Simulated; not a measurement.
Coulomb parameter of the 5f shell of the uranium ion U+ in the model configuration [Rn] 5f4 7s1, as a second difference U = [E(n + 0.5) + E(n - 0.5) - 2 E(n)] / (0.5)^2 with all orbitals relaxed. "Bare": the charge of the atom changes with n. "Screened": the 7s shell takes up the change at fixed total charge, which measures U(5f,5f) + U(7s,7s) - 2 U(5f,7s). Method: Dirac Kohn-Sham, PBE, spin-unpolarised, spherical densities, point nucleus; open shells are shared between the two j in proportion to 2j + 1; computed with a radial shooting solver on a logarithmic mesh with Libxc functionals. Estimate both.

Answer. U(bare) = 9.684 eV, U(screened by 7s) = 2.348 eV.

Timing: 5 timed runs behind this took 0.21 to 0.23 s of wall time each (median 0.21 s), on one thread (processor not recorded).
